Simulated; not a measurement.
One change: `CC(C)S` becomes `C[CH](C)[Sn][F]`.

PBE0-D4/def2-TZVP geometries, multiplicity 1. Each molecule was computed in one conformer, which needn't be the lowest.

Elements past krypton have def2 core potentials.

```
                                      property  `CC(C)S`
            LUMO energy (PBE0/def2-TZVPP) / eV      0.54
           LUMO energy (B3LYP/def2-TZVPP) / eV      0.25
           HOMO energy (B3LYP/def2-TZVPP) / eV     -6.49
             HOMO energy (PBE/def2-TZVPP) / eV     -5.48
size of the dipole moment (PBE/def2-TZVPP) / D      1.62
zero-point energy (PBE0-D4/def2-TZVP) / kJ/mol     270.6
```

Question: What does the change do to each property? (An estimate is asked.)

Answer: Computed: 
```json
{"property": "LUMO energy (PBE0/def2-TZVPP) / eV", "`C[CH](C)[Sn][F]`": "-2.52", "shift": "-3.06"}
{"property": "LUMO energy (B3LYP/def2-TZVPP) / eV", "`C[CH](C)[Sn][F]`": "-2.80", "shift": "-3.05"}
{"property": "HOMO energy (B3LYP/def2-TZVPP) / eV", "`C[CH](C)[Sn][F]`": "-6.01", "shift": "0.48"}
{"property": "HOMO energy (PBE/def2-TZVPP) / eV", "`C[CH](C)[Sn][F]`": "-5.14", "shift": "0.34"}
{"property": "size of the dipole moment (PBE/def2-TZVPP) / D", "`C[CH](C)[Sn][F]`": "2.54", "shift": "0.92"}
{"property": "zero-point energy (PBE0-D4/def2-TZVP) / kJ/mol", "`C[CH](C)[Sn][F]`": "246.3", "shift": "-24.3"}
```

With PBE0 the HOMO rises by 0.55 eV and the LUMO falls by 3.06 eV, so the gap narrows by about 3.61 eV. PBE moves the HOMO by 0.34 eV and ωB97M-V by 0.76 eV. Dipoles are sizes alone; their direction can turn.

B3LYP here is the variant with VWN-RPA as its local correlation; programs differ in this.

Positive LUMOs are unbound, so they and the gaps depend on the basis.

Wall-clock times of runs on species here (12 atoms): PBE0-D4/def2-TZVPP single point (2 runs), 1.8 to 3.3 s each; B97M-V/def2-TZVPP single point (2 runs), 4.6 to 12 s each; wB97M-V/def2-TZVPP single point (2 runs), 6 to 13 s each; PBE0-D4/def2-TZVP relaxation (2 runs), 10 to 34 s each; PBE0-D4/def2-TZVP vibrational analysis (2 runs), 93 s to 3.4 min each. They ran on 4 threads of Arm Neoverse V2 (where recorded). Some hosts were shared, so the times are rough. The program was a development build.
